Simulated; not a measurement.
The numbers below are computed, except where a source is named.
Species: the polonium ion Po+. Configuration: [Hg] 6p3. Code: a radial shooting solver on a logarithmic mesh with Libxc functionals. Model: scalar-relativistic Kohn-Sham, r2SCAN, spin-unpolarised, spherical densities, finite nucleus; meta-GGA in the generalised Kohn-Sham scheme; Fermi nuclear charge, rms radius 5.5628 fm.

Unscreened Slater integrals over Kohn-Sham orbitals (hartree).

\begin{tabular}{lr}
integral & value \\ \hline
F0(6p,6p) & 0.34587 \\
F2(6p,6p) & 0.18737 \\
F0(6p,6s) & 0.38366 \\
G1(6p,6s) & 0.23570 \\
F0(6p,5d) & 0.42782 \\
F2(6p,5d) & 0.13200 \\
G1(6p,5d) & 0.047501 \\
G3(6p,5d) & 0.041163 \\
F0(6p,5p) & 0.43844 \\
F2(6p,5p) & 0.10254 \\
G0(6p,5p) & 0.017116 \\
G2(6p,5p) & 0.023193 \\
F0(6s,6s) & 0.44345 \\
F0(6s,5d) & 0.52741 \\
G2(6s,5d) & 0.10279 \\
F0(6s,5p) & 0.54735 \\
G1(6s,5p) & 0.042222 \\
F0(5d,5d) & 0.77038 \\
F2(5d,5d) & 0.40444 \\
F4(5d,5d) & 0.27135 \\
F0(5d,5p) & 0.85306 \\
F2(5d,5p) & 0.43575 \\
G1(5d,5p) & 0.53491 \\
G3(5d,5p) & 0.33411 \\
F0(5p,5p) & 0.97464 \\
F2(5p,5p) & 0.52664 \\
\end{tabular}

Derived for the open shells (J is the average intra-shell exchange parameter used in DFT+U). 6p: J = F2/5 = 0.03747 hartree.

Time and hardware: the calculation behind this took 0.15 s (wall time) on one thread (processor not recorded).
